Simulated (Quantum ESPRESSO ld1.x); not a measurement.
Task: Charge is removed step by step from the 5s1/2 level of the caesium ion Cs+, starting from [Xe]. Method: Dirac Kohn-Sham, LDA (Slater exchange, Perdew-Zunger correlation), spin-unpolarised, spherical densities, point nucleus; computed with ld1.x of Quantum ESPRESSO 7.5. At the starting occupation the eigenvalue is -32.143 eV. Estimate the energy to remove one whole electron from this level, the eigenvalue at the end, and how far E(n) bends from a straight line.

Result: Delta-SCF 37.792 eV; final eigenvalue -43.571 eV; the deviation from the straight line is -1.429 eV at 0.5 electron removed, the largest on the grid computed. Slater's transition state (half an electron removed) gives 37.760 eV. Integrating minus the eigenvalue over the occupation (Janak's theorem) gives 37.792 eV. The mean slope of the eigenvalue, de/dn, is 11.4 eV per electron.

Time and hardware: 9 timed runs behind this took 0.69 to 0.81 s of wall time each (median 0.72 s), on one thread (processor not recorded).
